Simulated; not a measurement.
Ionisation ladder of mendelevium, from Md88+ to Md100+. Each ion is in the ground configuration listed by NIST, and IE = E(next ion) - E(this ion), with E = 0 for the bare nucleus. Calculated with a radial shooting solver on a logarithmic mesh with Libxc functionals: Dirac Kohn-Sham, BLYP, spin-unpolarised, spherical densities, finite nucleus; open shells fill j = l - 1/2 first; Fermi nuclear charge, rms radius 5.89 fm (estimated from 0.836 A^(1/3) + 0.57 fm).

species  configuration  E (hartree)  IE, Delta-SCF (eV)  -e(HOMO) (eV)   HOMO  <r> HOMO (bohr)  IE, NIST (eV)    kind  error (eV)
Md88+     [Ne] 3s2 3p1  -24393.3890             14838.5        14733.6  3p1/2            0.110          14800  theory       +38.5
Md89+         [Ne] 3s2  -23848.0835             15295.9        15201.2  3s1/2            0.119          15200  theory       +95.9
Md90+         [Ne] 3s1  -23285.9683             15482.2        15390.0  3s1/2            0.118          15400  theory       +82.2
Md91+             [Ne]  -22717.0080               31098          30859  2p3/2           0.0493          31000  theory       +97.8
Md92+     [He] 2s2 2p5  -21574.1835               31577          31337  2p3/2           0.0491          31500  theory       +76.9
Md93+     [He] 2s2 2p4  -20413.7537               32057          31817  2p3/2           0.0489          32000  theory       +57.2
Md94+     [He] 2s2 2p3  -19235.6740               32538          32298  2p3/2           0.0486          32500  theory       +38.0
Md95+     [He] 2s2 2p2  -18039.9242               39678          39364  2p1/2           0.0376          39500  theory      +178.0
Md96+     [He] 2s2 2p1  -16581.7838               40305          39992  2p1/2           0.0374          40100  theory      +205.4
Md97+         [He] 2s2  -15100.5868               41182          40941  2s1/2           0.0470          41000  theory      +181.5
Md98+         [He] 2s1  -13587.1934               41644          41419  2s1/2           0.0469          41548  theory       +96.4
Md99+             [He]  -12056.7910              163102         162099  1s1/2           0.0118         162066  theory     +1036.4
Md100+             1s1   -6062.8882              164980         164090  1s1/2           0.0117         164764  theory      +215.6

Reference values: NIST Atomic Spectra Database (exp. = measured, semi-emp. = semi-empirical, theory = theoretical value adopted there). The ionisation energy per charge of the ion left behind rises most, in proportion, at Md99+ ([He]), from 420.65 to 1631.0 eV. Spin polarisation and multiplet splitting are left out, so open shells lie too high by an amount that depends on their filling.

Beside tabulated values, note that spin-unpolarised runs miss the spin-polarisation part of the exchange energy of open shells.

Timing: 13 timed runs behind this took 0.01 to 0.05 s of wall time each (median 0.03 s), on one thread (processor not recorded).
